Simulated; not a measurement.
Values are calculated unless marked as measured or tabulated.
Ionisation of the neptunium ion Np83+, [Ne], to Np84+, [He] 2s2 2p5, under several functionals. Dirac Kohn-Sham, spin-unpolarised, spherical densities, point nucleus; open shells are shared between the two j in proportion to 2j + 1; a radial shooting solver on a logarithmic mesh with Libxc functionals.

functional  E(Np83+) (hartree)  Exc (hartree)  IE (eV)  -e(HOMO) (eV)  <r> HOMO (bohr)  IE error (eV)
HCTH/407           -18657.3949      -189.2254    27357          25733          0.05417        +1487.0
BP86               -18660.1963      -192.0254    27340          25715          0.05419        +1470.1
BLYP               -18659.5703      -191.3957    27339          25714          0.05420        +1469.1
AM05               -18646.4648      -178.2068    27327          25704          0.05421        +1457.3
SOGGA              -18652.2273      -184.0060    27332          25708          0.05420        +1461.8
PW91               -18659.1791      -191.0009    27339          25714          0.05420        +1469.4
XLYP               -18660.5383      -192.3695    27340          25715          0.05420        +1470.0
revPBE             -18659.2222      -191.0447    27337          25712          0.05420        +1467.0

NIST Atomic Spectra Database: 25870 eV (theoretical). Closest: AM05. The Delta-SCF values span 29.68 eV, the total energies 14.07 hartree. The highest occupied level is 2p3/2. Spin polarisation and multiplet splitting are left out, so open shells lie too high by an amount that depends on their filling. Sharing an open shell by 2j + 1 raises it above the true ground level by a part of the spin-orbit splitting, which enters the differences from NIST.

Beside tabulated values, note that spin-unpolarised runs miss the spin-polarisation part of the exchange energy of open shells.

Run times: 16 timed runs behind this took 0.06 to 0.07 s of wall time each (median 0.06 s), on one thread (processor not recorded).
